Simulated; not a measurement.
Reactions of `C[SiH2]C(C)F`.

Program: an electronic-structure code. Geometries: PBE0-D4/def2-TZVP. ΔE: electronic, gas phase. CCSD(T)/CBS adds triple-zeta CCSD(T) − MP2 to the extrapolated MP2 energy (def2 sets, frozen cores). This one scheme is used for every species, atoms too. For atomizations the MP2-based limit and the directly extrapolated one differ by several kJ/mol either way, and by 10 to 25 for some Ge, Se and Sn compounds, so smaller differences from it don't rank the levels. DFT in def2-TZVPP. B3LYP here is the variant with VWN-RPA as its local correlation; programs differ in this. No spin–orbit coupling; open shells (•) take unrestricted orbitals. Spin–orbit coupling would lower the free atoms: a little for C, F, Si. Bonds to Br are less sure, by a few kJ/mol each and by 10 to 20 or more in all where they break to atoms, as the def2 sets lack core-valence functions. Scalar relativity is left out up to krypton. One conformer a species, not always the lowest.

```
                                                           reaction  B2PLYP (kcal/mol)  B3LYP-D4 (kcal/mol)  HF/CBS(def2) (kcal/mol)  CCSD(T)/CBS(def2) (kcal/mol)
                 `C[SiH2]C(C)F` → `CC(F)[SiH3]` + `[CH2]` (triplet)              112.1                112.8                     78.3                         114.8
                            `C[SiH2]C(C)F` + H₂ → `CC[SiH2]C` + H–F              -25.4                -23.6                    -26.6                         -27.1
                               `C[SiH2]C(C)F` → `CC(C)F` + `[SiH2]`               55.2                 56.1                     49.7                          56.5
`C[SiH2]C(C)F` + `C=CN[SiH2]Cl` → `C=CN(C)[SiH2]Cl` + `CC(F)[SiH3]`               16.0                 15.4                     16.3                          15.8
                       `C[SiH2]C(C)F` + HBr → `CC(F)Br` + `C[SiH3]`                4.3                  5.2                      4.1                           5.6
            `C[SiH2]C(C)F` + `OCC1CC1` → `C[SiH2]C1CC1` + `CC(F)CO`               -8.1                 -7.5                     -9.1                          -8.3
                                     `C[SiH2]C(C)F` → `CC[SiH](C)F`              -56.0                -54.4                    -57.3                         -56.8
                   `C[SiH2]C(C)F` → `C[SiH2]CF` + `[CH2]` (triplet)              104.5                105.3                     71.1                         107.3
                                    `C[SiH2]C(C)F` → `C[Si](C)(C)F`              -70.9                -69.3                    -70.9                         -71.7
                            `C[SiH2]C(C)F` → 3 C• + F• + 9 H• + Si•             1217.3               1230.7                    930.1                        1230.6
```

Largest T1 diagnostic: 0.014, for `[SiH2]`.

Wall times of runs on species here (2 to 15 atoms): PBE0-D4/def2-TZVPP single point (19 runs), 0.05 to 9 s each on 2 to 4 threads; B3LYP-D4/def2-TZVPP single point (19 runs), 0.1 to 14 s each on 2 to 4 threads; PBE0-D4/def2-TZVP relaxation (19 runs), 0.15 to 29 s each on 2 to 4 threads, plus one NVIDIA H100 GPU for one of the runs; CCSD(T)/def2-TZVPP single point (19 runs), 0.1 s to 8.8 min each on 2 to 4 threads, plus one NVIDIA H100 GPU for one of the runs; PBE0-D4/def2-TZVP vibrational analysis (17 runs), 0.15 s to 3.3 min each on 2 to 4 threads, plus one NVIDIA H100 GPU for one of the runs. They ran on various AMD EPYC, Arm Neoverse and Intel Xeon processors (where recorded). Some hosts and some GPUs were shared, and the program was a development build.
